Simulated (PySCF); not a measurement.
The aim was a calculation of Br₃In (SMILES [Br][In]([Br])[Br]), singlet, geometry from GFN2-xTB (such geometries of metal compounds can be far from the true shape) (all electrons, no relativity) with PySCF with M06/STO-3G.

The PySCF input:
```python
from pyscf import gto, scf, dft

mol = gto.M(
    atom='''
In   -0.00000000   -0.00000000   -0.00000000
Br   -1.98881671   -1.48844692   -0.19430253
Br    0.00646487    2.22371074   -1.12413895
Br    1.98235183   -0.73526381    1.31844148
''',
    basis='sto-3g',
    verbose=3,
)

mf = dft.RKS(mol)
mf.xc = 'm006'
mf.kernel()
```

What the program printed (banner, timings and long lists left out):

```
Traceback (most recent call last):
  File "input.py", line 16, in <module>
  File "<string>", line 2, in kernel
  File "site-packages/pyscf/scf/hf.py", line 2089, in scf
  File "site-packages/pyscf/dft/rks.py", line 556, in dump_flags
  File "site-packages/pyscf/dft/rks.py", line 371, in dump_flags
  File "site-packages/pyscf/dft/rks.py", line 403, in do_nlc
  File "site-packages/pyscf/dft/libxc.py", line 364, in is_nlc
  File "site-packages/pyscf/dft/libxc.py", line 1435, in _get_xc
  File "site-packages/pyscf/dft/libxc.py", line 1426, in _get_system_xc
  File "site-packages/pyscf/dft/libxc.py", line 1279, in __init__
  File "site-packages/pyscf/dft/libxc.py", line 686, in parse_xc
  File "site-packages/pyscf/dft/libxc.py", line 637, in parse_token
KeyError: "LibXCFunctional: name 'M006' not found."
```

**Question.** Find the mistake and give the fix.

**Answer.** The functional is misspelt as m006. The run stops with an error: `KeyError: "LibXCFunctional: name 'M006' not found."`. Mend: type m06.
```diff
 mf = dft.RKS(mol)
-mf.xc = 'm006'
+mf.xc = 'm06'
 mf.kernel()
```
The mended run converges to -13322.88882 Eh.
